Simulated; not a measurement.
Consider the formal exchange of groups at the Al–N bond: `[NH2][AlH][NH2]` + `C#CN` → `NC#[C][AlH][NH2]` + NH₃.

Computed with an electronic-structure code on PBE0-D4/def2-TZVP structures; ΔE is electronic, products minus reactants. CBS: MP2 limit from def2 TZ/QZ plus the TZ coupled-cluster correction, frozen cores. This one scheme is used for every species. Functionals use def2-TZVPP. Each species was taken in one conformer, which may not be the lowest.

Problem. Is it downhill or uphill in electronic energy at CCSD(T)/CBS, and by how much? (Best estimate.)

Solution. The calculation gave: Uphill: ΔE = +2.4 kcal/mol.

Problem. What do these levels give: PBE-D4, PBE0-D4, PBE-QIDH, r2SCANh, CAM-B3LYP, HF/def2-QZVPP? (An estimate is asked.)

Solution. Computed: PBE-D4 0.7, PBE0-D4 1.2, PBE-QIDH 1.7, r2SCANh 1.4, CAM-B3LYP 3.6, HF/def2-QZVPP 3.0 kcal/mol.

Largest T1 diagnostic among the species: 0.013.

Leaving LDA and LC-ωPBE aside and taking each functional with its dispersion term where it has one, the values, not all of them listed here, spread over 3.4 kcal/mol, from B97M-V to CAM-B3LYP-D4. LDA lies +1.6 kcal/mol from PBE without D4. From BLYP to BHLYP (50 % exact exchange), in def2-TZVPP and without D4, ΔE moves by +1.0 kcal/mol.

Wall times of runs on species here (4 to 10 atoms): PBE0-D4/def2-TZVPP single point (4 runs), 0.46 to 5.5 s each; CCSD(T)/def2-QZVPP single point (3 runs), 10 s to 8.8 min each. They ran on 2 to 4 threads of various AMD EPYC, Arm Neoverse and Intel Xeon processors (where recorded). Some hosts were shared, so the times are rough. The program was a development build.
